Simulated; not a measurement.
`B[CH2][GeH2][F]` + H₂S → `[F][GeH2][SH]` + `BC`  (ligand exchange at a Ge–C bond)

Computed with an electronic-structure code on PBE0-D4/def2-TZVP structures; ΔE is electronic, products minus reactants. CCSD(T)/CBS adds triple-zeta CCSD(T) − MP2 to the extrapolated MP2 energy (def2 sets, frozen cores). This one scheme is used for every species. Functionals use def2-TZVPP. B3LYP here is the variant with VWN-RPA as its local correlation; programs differ in this. For Ge outer-core shells are correlated without core-valence functions, which leaves a few kJ/mol of doubt a bond. Scalar relativity is left out up to krypton. One conformer a species, not always the lowest.

`B[CH2][GeH2][F]`:

Cartesian coordinates in Å:
```
B 0.297 -1.558 -0.294
C -0.450 -0.477 0.496
Ge 0.126 1.283 -0.160
F -0.780 2.420 0.804
H 1.369 -1.949 0.070
H -0.147 -1.979 -1.324
H -0.209 -0.429 1.561
H -1.532 -0.451 0.341
H -0.277 1.556 -1.615
H 1.605 1.585 0.120
```

H₂S:

```xyz
3

S    -0.127   -0.013    0.606
H    -0.397   -0.836   -0.417
H     0.524    0.849   -0.189
```

`[F][GeH2][SH]`:

```xyz
6

F     0.467    1.689   -0.650
Ge    0.059    0.358    0.394
S    -1.078   -1.141   -0.746
H     1.403   -0.192    0.882
H    -0.861    0.923    1.478
H     0.010   -1.637   -1.358
```

`BC`:

```xyz
7

B    -0.736    0.430    0.215
C     0.518   -0.395   -0.164
H    -1.434    0.914   -0.630
H    -0.999    0.659    1.362
H     0.479   -0.877   -1.142
H     1.313    0.369   -0.238
H     0.858   -1.101    0.596
```

(1) Is it downhill or uphill in electronic energy at CCSD(T)/CBS, and by how much? (An estimate is asked.)

(2) What do these levels give: PBE-D4, ωB97X-V, B3LYP, MP2/def2-TZVPP, SCS-MP2/def2-QZVPP, HF/CBS(def2)? (Estimate.)

Largest T1 diagnostic among the species: 0.012.

Answers

(1) The calculation gave: Downhill: ΔE = -0.40 eV.

(2) Computed: PBE-D4 -0.48, ωB97X-V -0.46, B3LYP -0.50, MP2/def2-TZVPP -0.41, SCS-MP2/def2-QZVPP -0.42, HF/CBS(def2) -0.53 eV.

In def2-TZVPP, CCSD(T) changes the Hartree–Fock value by +0.13 eV (the triples alone add +0.01 eV) and MP2 changes it by +0.12 eV.

Wall times of runs on species here (3 to 10 atoms): PBE0-D4/def2-TZVPP single point (4 runs), 0.25 to 2.1 s each on 2 to 4 threads; wB97X-V/def2-TZVPP single point (4 runs), 0.45 to 4.9 s each on 2 to 4 threads; PBE0-D4/def2-TZVP relaxation (4 runs), 0.6 to 28 s each on 2 to 4 threads; PBE0-D4/def2-TZVP vibrational analysis (3 runs), 2.9 to 48 s each on 2 threads. The processor was Intel Xeon Platinum 8488C (where recorded). Some hosts were shared, and the program was a development build.
